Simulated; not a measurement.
PBE against PBE0 for [SbCl2]+. Each level is taken at its own relaxed geometries (where no basis is named, def2-TZVP with def2 ECPs; DFT functionals carry a dispersion term only where D3 is named).

The structure compared is the lowest at PBE0 among those that both levels reach and that pass the checks made (modes over 15 cm⁻¹, clear bonding, no singlet with degenerate open orbitals and, where defined, T1 under 0.022 for singlets or 0.03 for open shells and <S²> within 0.1 of the pure value). Its geometry at PBE0:

```xyz
3

Sb     0.6084    -0.0343     0.7463
Cl     1.0234     0.2955    -1.4424
Cl    -1.6317    -0.2611     0.6961
```
Charge +1, spin multiplicity 1.

```csv
quantity,PBE,r2SCAN,B3LYP (VWN5),PBE0,PBE − PBE0
triplet above singlet (kcal/mol),58.9,57.3,-,58.4,+0.5
mean Cl–Sb bond of the singlet (Å),2.281,2.261,2.276,2.252,+0.029
highest mode of the singlet (cm⁻¹),412,430,421,439,-27
harmonic zero-point energy of the singlet (kcal/mol),1.36,1.42,1.39,1.45,-0.09
```

A dash: that level gave no like point that passes the checks.

Energy differences are electronic, without zero-point terms. Open shells are unrestricted. Singlets are unrestricted at PBE, r2SCAN, PBE0, B3LYP (VWN5). Only some starts were tried; other isomers or loose complexes may lie lower. Modes are matched by rank, not by symmetry. The multiplicity alone is fixed; the levels may sit in different spatial states. 

PBE0 is itself an approximate functional, so these are differences between two approximations. Differences are taken before rounding.
Like structures have the same bonds, angles within 12° and torsions within 30°; open shells and d-metal species must also agree within 0.045 Å and 12 % in the top mode, and such a diatomic may not be both longer by over 0.015 Å and stiffer by over 3 % at one level, to screen out the grossest mismatches of electronic state.
Spin–orbit coupling is left out, which matters for heavy atoms.
Bonds are judged by distance (1.2 times the sum of covalent radii, 1.32 for bridging hydrogen, 1.5 where pieces are held stiffly; atoms across a flat four-ring of two O, N, S or halogen bridges, and doubly bridged s-block atoms, are not joined).
